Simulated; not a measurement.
Calculated with an electronic-structure code (gas phase, PBE0-D4/def2-TZVP geometries, no zero-point term in ΔE). CCSD(T)/CBS adds triple-zeta CCSD(T) − MP2 to the extrapolated MP2 energy (def2 sets, frozen cores). This one scheme is used for every species. DFT in def2-TZVPP. One conformer a species, not always the lowest.

`C[SiH](O)S[SiH3]` + H₂ → `O[SiH2]S[SiH3]` + CH₄  (hydrogenolysis of the Si–C bond)

Question: Is it downhill or uphill in electronic energy at CCSD(T)/CBS, and by how much? (An estimate is asked.)

Answer: The calculation gave: Downhill: ΔE = -15.6 kJ/mol.

Question: What do these levels give: ωB97X-V, B2PLYP, MP2/def2-TZVPP, CCSD/def2-TZVPP, MP2/def2-QZVPP, HF/CBS(def2)? (An estimate is asked.)

Answer: Computed: ωB97X-V -17.8, B2PLYP -23.3, MP2/def2-TZVPP -12.6, CCSD/def2-TZVPP -22.1, MP2/def2-QZVPP -11.3, HF/CBS(def2) -40.4 kJ/mol.

Largest T1 diagnostic among the species: 0.012.

In def2-TZVPP, CCSD(T) changes the Hartree–Fock value by +22.6 kJ/mol (the triples alone add +4.2 kJ/mol) and MP2 changes it by +27.8 kJ/mol. The D4 term adds +10.3 kJ/mol with B3LYP and +5.7 kJ/mol with PBE0; it sums over pairs of atoms, weighted by their polarisabilities, and B3LYP, whose exchange is more repulsive, gets the larger term.

B3LYP here is the variant with VWN-RPA as its local correlation; programs differ in this.

Wall-clock times of runs on species here (2 to 13 atoms): PBE0-D4/def2-TZVPP single point (4 runs), 0.05 to 6 s each; CCSD(T)/def2-TZVPP single point (4 runs), 0.1 s to 2.9 min each. They ran on 2 to 4 threads of Intel Xeon 6975P-C (where recorded). Some hosts were shared, and the program was a development build.
